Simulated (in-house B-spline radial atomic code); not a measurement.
**At6+: [Xe] 4f14 5d9 6s1 9g1 (an excited or competing configuration)**

Computed with a radial B-spline atomic code at the basis-set limit: Dirac-Hartree-Fock, average of configuration, Fermi nucleus of rms radius 5.53912 fm.

Z_r = [3n² - l(l+1)]/(2<r>); Z_e = n√(-2ε); the last column is Slater's effective charge. Values are occupation-weighted means over j. An effective charge above Z reflects the relativistic contraction of the inner shells.

| shell | electrons | ε (eV) | <r> (bohr) | Z_r | Z_e | Slater |
| --- | --- | --- | --- | --- | --- | --- |
| 1s | 2 | -96476 | 0.01529 | 98.11 | 84.21 | 84.70 |
| 2s | 2 | -17720 | 0.06356 | 94.40 | 72.18 | 80.85 |
| 2p | 6 | -15278 | 0.0582 | 85.91 | 67.02 | 80.85 |
| 3s | 2 | -4467 | 0.1651 | 81.79 | 54.36 | 73.75 |
| 3p | 6 | -3753 | 0.1671 | 74.81 | 49.83 | 73.75 |
| 3d | 10 | -2968.8 | 0.1529 | 68.66 | 44.32 | 63.85 |
| 4s | 2 | -1162 | 0.3628 | 66.14 | 36.97 | 57.25 |
| 4p | 6 | -921.32 | 0.3856 | 59.65 | 32.92 | 57.25 |
| 4d | 10 | -626.44 | 0.4054 | 51.79 | 27.14 | 45.85 |
| 4f | 14 | -312.9 | 0.4162 | 43.25 | 19.18 | 34.45 |
| 5s | 2 | -300.25 | 0.7931 | 47.28 | 23.49 | 27.35 |
| 5p | 6 | -226.5 | 0.8862 | 41.19 | 20.40 | 27.35 |
| 5d | 9 | -135.01 | 1.069 | 32.28 | 15.75 | 14.20 |
| 6s | 1 | -98.157 | 1.703 | 31.71 | 16.12 | 10.55 |
| 9g | 1 | -8.3721 | 15.57 | 7.16 | 7.06 | - |

The least bound orbital is 9g7/2 at -8.371 eV, and it is also the most diffuse (<r> = 15.57 bohr).

Spin-orbit splittings of the orbital energies (j = l + 1/2 above j = l - 1/2 when positive): 2p 2604 eV, 3p 594 eV, 3d 123.8 eV, 4p 150.3 eV, 4d 28.31 eV, 4f 6.683 eV, 5p 31.22 eV, 5d 4.379 eV, 9g -0.002586 eV.

For the 1s electron the small component carries 10.6 % of the norm, the zero-frequency Breit interaction raises the level by 388.3 eV, self-energy by 255.9 eV, and vacuum polarisation lowers it by 57.18 eV.

Cost: the calculation behind this took 2.2 s (wall time) on one thread (processor not recorded).
